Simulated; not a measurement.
Wavefunction ladder for C2H8AlBN2, SMILES `[BH2][Al]1[NH]C[N]1C`

```xyz
14

B     0.277   -2.768    1.418
Al   -0.327   -1.036    0.357
N    -1.710   -0.345   -0.525
C    -0.950    0.869   -0.793
N     0.312    0.556   -0.137
C     1.360    1.519   -0.169
H     1.369   -2.865    1.902
H    -0.445   -3.710    1.574
H    -2.646   -0.412   -0.873
H    -1.417    1.771   -0.358
H    -0.809    1.055   -1.873
H     2.234    1.140    0.363
H     1.073    2.468    0.308
H     1.680    1.759   -1.195
```

The species carries charge 0 and has multiplicity 1. Geometry: relaxed with PBE0-D4/def2-TZVP. Frozen core, restricted reference. CBS rows extrapolate triple and quadruple zeta; past MP2 they add the triple-zeta difference.

| basis | HF (Eh) | MP2 corr. | CCSD corr. | (T) | CCSD(T) total |
| --- | --- | --- | --- | --- | --- |
| def2-SVP | -455.63368 | -0.74950 | -0.81274 | -0.02498 | -456.47140 |
| def2-TZVPP | -455.96163 | -0.92773 | -0.97769 | -0.04041 | -456.97973 |
| def2-QZVPP | -455.97931 | -0.99030 | – | – | – |
| CBS(def2) | -455.98174 | -1.03664 | -1.08659 | as TZ | -457.10874 |

Wall times of runs on this molecule (14 atoms): PBE0-D4/def2-SVP single point, 1.2 s; PBE0-D4/def2-QZVPP single point, 10 s; PBE0-D4/def2-TZVP relaxation, 77 s; CCSD(T)/def2-TZVPP single point, 21 min. They ran on 4 threads of Arm Neoverse V2. The hosts were shared with other jobs. The program was a development build.
